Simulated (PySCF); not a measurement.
## Spinor energies of Lr⁹¹⁺ (lawrencium, charge +91)

Start: [Ne] 3s2. Calculated with PySCF 2.14 in an even-tempered Gaussian basis (16 s from 15 bohr⁻², ratio 2.6; 15 p from 20 bohr⁻², ratio 2.6; 6 d from 20 bohr⁻², ratio 2.8; 4 f from 260 bohr⁻², ratio 2.8): generalised Hartree-Fock with the X2C-1e Hamiltonian and a Gaussian nucleus; spin-orbit coupling (SO) screened by Boettger's factors.

| spinor shell | electrons | ε, screened SO (eV) | weight of nominal j (screened SO) | rms radius, screened SO (bohr) |
| --- | --- | --- | --- | --- |
| 1s1/2 | 2 | -163908.5 | 1.000 | 0.0127 |
| 2s1/2 | 2 | -39743.5 | 1.000 | 0.0510 |
| 2p1/2 | 2 | -38878.4 | 1.000 | 0.0422 |
| 2p3/2 | 4 | -31891.1 | 1.000 | 0.0528 |
| 3s1/2 | 2 | -16058.9 | 1.000 | 0.124 |

```json
{"quantity": "E (hartree)", "screened SO": "-24994.02156"}
{"quantity": "M_J", "screened SO": "0"}
{"quantity": "⟨J²⟩", "screened SO": "0.000"}
{"quantity": "⟨L²⟩", "screened SO": "0.173"}
{"quantity": "⟨S²⟩", "screened SO": "0.173"}
```

Breit and QED terms are absent; they matter most for the inner s and p1/2 levels.

Densities and radii are taken from the X2C orbitals without a picture-change correction, which distorts them close to the nucleus.
